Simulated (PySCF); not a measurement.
BMe2(S2COMe), C₄H₉BOS₂.
Bonds: B1–C2, B1–C6, B1–S10, B1–S14, S10–C11, C11–O12, C11–S14, O12–C13. Hydrogens: H3, H4, H5 on C2; H7, H8, H9 on C6; H15, H16, H17 on C13.

The calculation used PBE0-D3(BJ)/def2-SVP geometry optimisation, gas phase in PySCF 2.14.0.

Problem. Give the optimised bond lengths and angles.

Solution. 
| bond | length (Å) |
| --- | --- |
| B1–C2, B1–C6 | 1.592 |
| B1–S10 | 2.019 |
| B1–S14 | 2.035 |
| C2–H3 and 5 like bonds | 1.103 |
| S10–C11, C11–S14 | 1.690 |
| C11–O12 | 1.307 |
| O12–C13 | 1.420 |
| C13–H15, C13–H16, C13–H17 | 1.099 |

Bonds in one row agree within 0.01 Å and their mean is given. A selection of angles:
| angle | degrees |
| --- | --- |
| C2–B1–C6 | 119.7 |
| C2–B1–S10 | 111.5 |
| S10–B1–S14 | 87.8 |
| B1–C2–H3 | 113.8 |
| B1–C2–H4 | 110.0 |
| H3–C2–H4 | 107.6 |
| B1–S10–C11 | 80.1 |
| S10–C11–O12 | 121.4 |
| S10–C11–S14 | 112.6 |
| O12–C11–S14 | 126.0 |
| C11–O12–C13 | 118.6 |
| O12–C13–H15 | 106.2 |
| O12–C13–H16 | 110.3 |
| H15–C13–H16 | 110.3 |

Dihedral angles: C2–B1–S10–C11 -111° (anticlinal); C2–B1–S14–C11 112° (anticlinal); B1–S10–C11–O12 180° (antiperiplanar); S10–C11–O12–C13 180° (antiperiplanar); S10–C11–S14–B1 0° (synperiplanar).

The 2 C–O bonds span 1.307 Å (C11–O12) to 1.420 Å (O12–C13), a spread of 0.113 Å. Of the pairs four or more bonds apart, S14···H17 is among the closest relative to their van der Waals radii: 2.88 Å, 96 % of the sum of Bondi's values. B1 (boron bonded to 2 C and 2 S) has angles from 87.8° to 119.7°.

No frequency check. One conformer, not necessarily the lowest.

Run time: the PBE0-D3(BJ)/def2-SVP geometry optimisation behind this (17 atoms in its input) took 4.4 min of wall time on one thread of Intel Xeon at 2.5 GHz, with a peak memory of 0.65 GiB. The host was shared with other jobs.
